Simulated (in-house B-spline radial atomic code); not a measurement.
**The actinide contraction in the 4+ ions**

Computed with a radial B-spline atomic code at the basis-set limit: non-relativistic Hartree-Fock (point nucleus) and Dirac-Hartree-Fock (finite nucleus), averages of the listed configurations; Dirac values are occupation-weighted means over j unless j is named.

```tsv
ion	configuration	<r>(6p) NR	<r>(6p) Dirac	<r>(5f) Dirac
Th4+	[Xe] 4f14 5d10 6s2 6p6	1.877	1.808	-
Pa4+	[Rn] 5f1	1.84	1.765	1.372
U4+	[Rn] 5f2	1.806	1.726	1.313
Np4+	[Rn] 5f3	1.775	1.69	1.261
Pu4+	[Rn] 5f4	1.746	1.657	1.215
Am4+	[Rn] 5f5	?	?	?
Cm4+	[Rn] 5f6	1.694	1.597	1.137
Bk4+	[Rn] 5f7	1.67	1.569	1.103
Cf4+	[Rn] 5f8	1.648	1.543	1.071
Es4+	[Rn] 5f9	1.626	1.518	1.042
Fm4+	[Rn] 5f10	?	?	?
Md4+	[Rn] 5f11	1.587	1.472	0.9904
No4+	[Rn] 5f12	1.568	1.45	0.9669
Lr4+	[Rn] 5f13	1.55	1.429	0.9448
```

Radii in bohr.

Task: What are the radii for Am4+?

Result: 6p: 1.719 bohr without and 1.626 bohr with relativity; 5f: 1.174 bohr.

Task: What are the radii for Fm4+?

Result: 6p: 1.606 bohr without and 1.495 bohr with relativity; 5f: 1.015 bohr.

Task: How large is the contraction, and how much of it is relativistic?

Result: From Th4+ to Lr4+ the 6p radius shrinks by 0.327 bohr without relativity and 0.378 bohr with it, so relativity accounts for 14 % of the total. The main cause is that each added 5f electron screens the added nuclear charge incompletely.

Timing: 28 timed runs behind this needed 0.09 to 2.2 s of wall time each (median 0.74 s), on one thread (processor not recorded).
